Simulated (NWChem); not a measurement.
```
        SMILES  formula  geometry optimised at
-  -----------  -------  ---------------------
A     [Te](I)S    HTeSI          PBE0/def2-SVP
B       O[Se]F    HSeOF          PBE0/def2-SVP
C  [F][Cd][OH]    CdHOF          PBE0/def2-SVP
D  [F][Zn][OH]    ZnHOF          PBE0/def2-SVP
```

Task: Rank by vertical ionisation energy (ΔSCF), lowest first, as NWChem gives it at CAM-B3LYP/def2-SVP; def2 core potentials past Kr. Flexible species stand in one conformer each, which need not be the lowest.

Result: A (8.56 eV), B (9.55 eV), C (10.92 eV), D (11.26 eV)
